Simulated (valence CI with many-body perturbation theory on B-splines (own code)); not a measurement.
# From CI to CI+MBPT in U11+

Calculated by relativistic CI+MBPT: three valence electrons over a frozen Dirac-Fock core [Xe] 4f14 5d10, a basis of 8 s, 8 p, 9 d, 9 f, 6 g, 3 h, 2 i functions for each j, with the one-electron correlation potential Σ1 (screened to all orders), the two-electron term Σ2, the three-electron term Σ3, Breit, model QED; selected single and double excitations, second order for the rest, scaled by the run's own slope (own B-spline code, finite nucleus).

No measured levels were compared; by estimate levels hold to about 250 cm⁻¹ or 0.2 % of their energy and the worst to 1 %, as in measured heavy ions of charge 2 to 7; those with d or f electrons hold less well. Core correlation moves these levels by up to 13000 cm⁻¹, and in measured spectra 5 to 20 % of such shifts remained as error; rates that hang on mixing are uncertain with them.

Each rung adds one term. CI alone is the Dirac-Coulomb CI over the frozen core; QED comes last and gives the full result, which names the levels. Energies are above (6s^2 6p1/2) J=1/2 on the same rung, in cm⁻¹.

Levels are named by their leading jj configuration (3d3/2^4 stands for four electrons in 3d with j = 3/2), which in mixed levels can hold well under half, so a name can repeat and another be missing. Letters in brackets count levels of one name in rising energy.

```
                     Level  CI alone     Σ1     Σ2     Σ3  Breit    QED    Full
        (6s^2 6p3/2) J=3/2    112001  +2761   +801    +25  -1202    +57  114443
        (5f5/2 6s^2) J=5/2    149377  +1272  -9850   -103  -2521   -375  137799
        (5f7/2 6s^2) J=7/2    157342  +2128  -9621   -118  -2824   -331  146577
        (6s 6p1/2^2) J=1/2    169920  +1517  +3400   -107   +715  -1312  174132
(6s 6p1/2 6p3/2) J=3/2 [a]    256058  +3970  +7250    +43   -438  -1258  265624
    (6s 6p1/2 6p3/2) J=5/2    272387  +4133  +4342   +235   -578  -1279  279241
(5f5/2 6s 6p1/2) J=5/2 [a]    294335  +2589  -3345   -462  -1733  -1630  289755
(6s 6p1/2 6p3/2) J=3/2 [b]    295622  +4225  -1552   +114   -891  -1372  296147
    (5f5/2 6s 6p1/2) J=7/2    303384  +3109  -4006   -235  -1933  -1626  298692
(5f7/2 6s 6p1/2) J=7/2 [a]    309910  +3076  -4777   -351  -1986  -1623  304249
    (6s 6p1/2 6p3/2) J=1/2    308947  +4267  -5783   -103   -414  -1233  305680
(5f5/2 6s 6p1/2) J=5/2 [b]    312692  +3061  -5434   -286  -1862  -1614  306558
    (5f5/2 6s 6p1/2) J=3/2    311211  +3201  -3216    +67  -1452  -1467  308345
    (5f7/2 6s 6p1/2) J=9/2    317409  +3612  -4620   -139  -2153  -1603  312507
    (5f7/2 6s 6p1/2) J=5/2    325719  +3417  -4607   -289  -2030  -1627  320582
(5f7/2 6s 6p1/2) J=7/2 [b]    327717  +3545  -5041  -1018  -2102  -1623  321478
        (6s^2 6d3/2) J=3/2    378243  +8134  -4196    +64  -1657   -328  380259
        (6s 6p3/2^2) J=5/2    371835  +7348  +5773    +62  -1727   -860  382432
(5f5/2 6s 6p3/2) J=5/2 [a]    401872  +7087  -3559   +276  -2422  -1127  402127
```

The middle columns are the shifts that each term adds.

Task: How does the ionisation energy move along the ladder, and which term matters most?

Result: CI alone 173.32, + Σ1 175.64, + Σ2 175.16, + Σ3 175.14, + Breit 174.89, + QED 174.89 eV. The largest step is Σ1, 2.32 eV. NIST lists 173 ± 2.5 eV (theoretical).

The run behind this took 3.1 min of wall time on one thread of Intel Xeon at 2.3 GHz. The host was shared with other jobs.
